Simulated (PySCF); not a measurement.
## What settings do to a single point of Tl(CH3)2I

The sound run of Tl(CH3)2I (singlet) uses PySCF 2.14.0, RKS PBE0, Tl def2-SVP with ECP60, C def2-SVP, H def2-SVP, I def2-SVP with ECP28; non-relativistic Hamiltonian with scalar-relativistic core potentials where named; density fitting; no spin-orbit coupling, grid (50, 194), threshold 1e-8 Eh and 55 cycles, at the relaxed geometry:

```xyz
10

Tl    0.6354    1.1011   -0.3401
C     2.7420    0.5401   -0.4299
H     3.0776    0.6241   -1.4730
H     3.3330    1.2148    0.2037
H     2.8253   -0.4973   -0.0856
C    -0.9045    2.6443   -0.4300
H    -0.9997    2.9768   -1.4730
H    -1.8444    2.1972   -0.0857
H    -0.6161    3.4935    0.2037
I    -0.7631   -1.3225    0.0612
```

There Tl1 has a Mulliken charge of 0.42 e and the dipole about the centre of mass is 5.09 D. Each run below changes one thing and starts from free metal ions and neutral atoms unless it says otherwise; with 55 cycles, smearing, a level shift and second-order steps follow where DIIS fails, and their cycles count. Energy shifts count from the sound run.

| change | outcome | cycles | energy shift (eV) | largest force component (eV/Å) | charge on Tl1 (e) | dipole about the centre of mass (D) |
| --- | --- | --- | --- | --- | --- | --- |
| threshold 0.001 | converged | 5 | 0.0008 | 0.04 | 0.41 | 5.11 |
| charge changed by +5, spin kept, limit 96 cycles | refused | – | – | – | – | – |

One further run converged with energy shift (eV) 0.0847, largest force component (eV/Å) 0.44, charge on Tl1 (e) 0.42, dipole about the centre of mass (D) 5.10. Which change was it?
A. H8 put 1.1 Å from Tl1, limit 90 cycles
B. grid (30, 86)
C. start from a density of up to 30 smeared cycles (not counted)

B.

And the other changes listed?


```csv
change,outcome,cycles,energy shift (eV),largest force component (eV/Å),charge on Tl1 (e),dipole about the centre of mass (D)
"H8 put 1.1 Å from Tl1, limit 90 cycles",converged,11,11.81,35.30,0.61,4.79
start from a density of up to 30 smeared cycles (not counted),converged,7,0.0000,0.01,0.42,5.10
```

Unsound on purpose, so not properties of the compound: H8 put 1.1 Å from Tl1, limit 90 cycles.

Forces carry noise of the integration grid, about 0.01 to 0.03 eV/Å.

No frequency check is given that shows the relaxed geometry to be a minimum.

Timing: 7 of the runs behind this (PySCF; inputs of 10 atoms) took 4.6 s to 3 min of wall time each (median 6.6 s), on 2 threads of Arm Neoverse V1. The hosts were shared with other jobs.
